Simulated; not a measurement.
All-electron atom: Po III in [Hg] 6p1 5f1 (not the ground configuration). Method: scalar-relativistic Kohn-Sham, exchange-only PBE, spin-unpolarised, spherical densities, finite nucleus; Fermi nuclear charge, rms radius 5.5628 fm; computed with a radial shooting solver on a logarithmic mesh with Libxc functionals.

Normalised radial functions P(r) = r R(r), r in bohr:

r               5d       6d
0.0008236   0.0000   0.0000
0.001143    0.0000   0.0000
0.001575    0.0000   0.0000
0.002186    0.0001   0.0000
0.00301     0.0003   0.0001
0.004179    0.0006   0.0002
0.005754    0.0014   0.0004
0.007988    0.0034   0.0009
0.011       0.0077   0.0021
0.01515     0.0171   0.0047
0.02103     0.0373   0.0103
0.02896     0.0758   0.0208
0.0402      0.1443   0.0396
0.05537     0.2415   0.0662
0.07686     0.3437   0.0942
0.1058      0.3666   0.1001
0.1469      0.1976   0.0531
0.2023     -0.1699  -0.0480
0.2787     -0.5075  -0.1390
0.3868     -0.4344  -0.1131
0.5327      0.1374   0.0502
0.7395      0.8131   0.2243
1.018       1.0534   0.2288
1.414       0.8030   0.0188
1.947       0.4040  -0.2870
2.703       0.1252  -0.5292
3.722       0.0225  -0.5591
5.125       0.0019  -0.3809
7.115       0.0000  -0.1518
9.798       0.0000  -0.0319
13.6        0.0000  -0.0024

5d: eigenvalue -53.677 eV, 2 radial nodes at r = 0.177, 0.500 bohr, <r> = 1.17 bohr, 90 % of the charge inside 1.74 bohr. 6d (empty): eigenvalue -10.608 eV, 3 radial nodes at r = 0.176, 0.490, 1.44 bohr, <r> = 3.82 bohr, 90 % of the charge inside 5.61 bohr.

Time and hardware: the calculation behind this took 0.23 s of wall time on one thread (processor not recorded).
